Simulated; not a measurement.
`CN(C)c1ncc(-c2ncc(-c3ncc(-c4ncc(C#N)s4)s3)s2)s1`. Charge 0, multiplicity 1. Geometry PBE-D4/def2-SVP; atoms count from 1.

```xyz
35

C    -6.614   -3.173   -1.567
N    -5.374   -2.476   -1.875
C    -5.243   -1.814   -3.156
C    -4.454   -2.277   -0.893
N    -4.528   -2.795    0.324
C    -3.451   -2.443    1.067
C    -2.499   -1.626    0.459
C    -1.282   -1.131    1.033
N    -0.895   -1.363    2.282
C     0.290   -0.775    2.551
C     0.884   -0.051    1.510
C     2.133    0.656    1.553
N     2.911    0.731    2.626
C     4.023    1.457    2.384
C     4.156    1.984    1.093
C     5.245    2.786    0.599
N     6.290    3.144    1.333
C     7.163    3.893    0.623
C     6.820    4.148   -0.709
C     7.535    4.892   -1.674
N     8.137    5.511   -2.473
S     5.288    3.378   -1.066
S     2.770    1.517    0.139
S    -0.147   -0.135    0.099
S    -3.018   -1.267   -1.186
H    -6.506   -3.662   -0.583
H    -7.473   -2.467   -1.526
H    -6.823   -3.938   -2.343
H    -4.182   -1.816   -3.486
H    -5.598   -0.756   -3.129
H    -5.836   -2.362   -3.913
H    -3.343   -2.795    2.103
H     0.758   -0.867    3.542
H     4.778    1.620    3.166
H     8.084    4.271    1.089
```

Single mean-field runs in def2-TZVP are fitted with def2-universal-jkfit.

Estimate the Mulliken populations of the heavy atoms from the PBE0/def2-TZVP orbitals of the program.


```tsv
atom	charge (e)
C1	-0.32
N2	-0.04
C3	-0.32
C4	0.17
N5	-0.28
C6	-0.12
C7	-0.08
C8	0.23
N9	-0.21
C10	-0.11
C11	-0.03
C12	0.19
N13	-0.21
C14	-0.11
C15	0.03
C16	0.14
N17	-0.22
C18	-0.09
C19	0.17
C20	-0.30
N21	-0.02
S22	0.06
S23	0.00
S24	-0.02
S25	-0.05
```
Mulliken values depend strongly on the basis.

And the Mayer bond orders between heavy atoms (over 0.3)?

C1–N2 0.93 (1.45 Å); N2–C3 0.96 (1.45 Å); N2–C4 1.27 (1.36 Å); C4–N5 1.49 (1.33 Å); C4–S25 1.22 (1.78 Å); N5–C6 1.39 (1.35 Å); C6–C7 1.53 (1.39 Å); C7–C8 1.05 (1.43 Å); C7–S25 1.16 (1.76 Å); C8–N9 1.52 (1.33 Å); C8–S24 1.25 (1.78 Å); N9–C10 1.40 (1.35 Å); C10–C11 1.49 (1.40 Å); C11–C12 1.03 (1.44 Å); C11–S24 1.20 (1.75 Å); C12–N13 1.53 (1.33 Å); C12–S23 1.26 (1.77 Å); N13–C14 1.40 (1.35 Å); C14–C15 1.50 (1.40 Å); C15–C16 1.02 (1.44 Å); C15–S23 1.19 (1.75 Å); C16–N17 1.53 (1.33 Å); C16–S22 1.29 (1.77 Å); N17–C18 1.39 (1.35 Å); C18–C19 1.51 (1.40 Å); C19–C20 0.97 (1.41 Å); C19–S22 1.17 (1.75 Å); C20–N21 3.01 (1.18 Å).
